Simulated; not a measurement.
Results of a calculation; reference values are marked as such.
Initial-state core-level shifts of the americium ion Am+ when its valence configuration changes from [Rn] 5f7 7s1. Level of theory: scalar-relativistic Kohn-Sham, PBEsol, spin-polarised, spherical densities, finite nucleus; open shells are filled with parallel spins first (spin-orbit coupling, left out, can overturn this in heavy ions); Fermi nuclear charge, rms radius 5.9048 fm (a radial shooting solver on a logarithmic mesh with Libxc functionals). Shifts are changes of the shell-averaged eigenvalues in eV (positive: less bound); the change of the density at the nucleus, which sets a Mossbauer isomer shift, is in e/bohr^3, on a base of 8.74e+06.

valence               2p       3s       4d       5s  density at nucleus
5f6 7s2           -6.370   -6.649   -6.594   -6.542              +371.9
5f6.5 6d0.5 7s1   -2.371   -2.524   -2.499   -2.475               +60.3
5f6 7s1 7p1       -7.727   -8.010   -7.956   -7.899              +143.2
5f7.5 7s0.5       +2.500   +2.612   +2.605   +2.599              -156.9
5f6.5 7s1.5       -3.072   -3.201   -3.179   -3.161              +171.5
5f6 6d1 7s1       -4.847   -5.170   -5.112   -5.050              +125.1
5f5 7s1 7p2      -16.182  -16.822  -16.662  -16.469              +321.9
5f7.5 6d0.5       +2.976   +3.075   +3.070   +3.070              -258.9
5f7 7p1           -1.458   -1.442   -1.449   -1.453              -226.7

Run times: 10 timed runs behind this took 0.43 to 0.49 s of wall time each (median 0.47 s), on one thread of Arm Neoverse N1. The hosts were shared with other jobs, which can slow a run.
